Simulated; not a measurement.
Q: Pa+, configuration [Rn] 5f2 7s2. Calculated with a radial shooting solver on a logarithmic mesh with Libxc functionals: scalar-relativistic Kohn-Sham, LDA (Slater exchange, Perdew-Wang correlation), spin-unpolarised, spherical densities, point nucleus. Some entries of the table are withheld. Estimate them.

orbital  occ.  eigenvalue (hartree)  <r> (bohr)  <r^2> (bohr^2)
1s          2             -4151.855     0.01387       0.0002697
2s          2             -773.3001     0.05825             (1)
2p          6             -644.7305     0.05414        0.003593
3s          2             -194.6706      0.1503         0.02587
3p          6             -158.9024      0.1543         0.02765
3d         10             -127.4007      0.1403         0.02300
4s          2             -49.39704      0.3260          0.1199
4p          6             -37.71205      0.3509          0.1398
4d         10             -25.80065      0.3644          0.1528
4f         14             -13.10022      0.3623             (2)
5s          2             -11.09975      0.6814          0.5190
5p          6                   (3)      0.7679          0.6619
5d         10              -3.69173      0.9071             (4)
6s          2              -1.95660       1.504           2.527
6p          6              -1.09284       1.850           3.847
7s          2              -0.36614       3.730           15.52
5f          2              -0.35663       1.552           3.006

A: 
(1) 2s <r^2> (bohr^2): 0.004037
(2) 4f <r^2> (bohr^2): 0.1539
(3) 5p eigenvalue (hartree): -7.50341
(4) 5d <r^2> (bohr^2): 0.9348

The run behind this needed 0.15 s of wall time on one thread (processor not recorded).
